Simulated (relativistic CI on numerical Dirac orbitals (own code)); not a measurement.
Radial Dirac CI calculation of Bk5+: levels, rates and radial parameters.

Command:

```sh
python run_levels.py task.json out
```

Input:

```
atom Bk  Z=97  charge=5  electrons=92
nucleus A=247  rms_radius_fm=5.8153
hamiltonian dirac-coulomb  breit=on  qed=on  c_scale=1
orbitals kli  potential=per-configuration
slater_scale 0.85
correlation p86
mixing on
configurations
  [Rn] 5f6
  [Xe] 4f14 5d10 5f8 6s2 6p4
  [Rn] 5f4 6d2
  [Rn] 5f5 6d
  [Xe] 4f14 5d10 5f7 6s2 6p5
  [Rn] 5f5 7s
  [Rn] 5f5 5g
  [Rn] 5f5 7p
  [Xe] 4f14 5d10 5f6 6s2 6p5 7s
  [Rn] 5f5 7d
  [Rn] 5f5 8s
  [Rn] 5f4 6d 7s
  [Xe] 4f14 5d10 5f7 6s 6p6
  [Rn] 5f5 8d
  [Rn] 5f4 7s2
  [Rn] 5f5 9s
end
```

Hardware: one thread of Neoverse-V2, on a shared host. Rates were computed among at most 500 levels.

**Question.** How large is the problem, and how long does it take?

**Answer.** 27736 determinants at the lowest M give 27736 levels; 155 SCF iterations in all; about 110 s of CPU and 2.1 GiB at the peak.
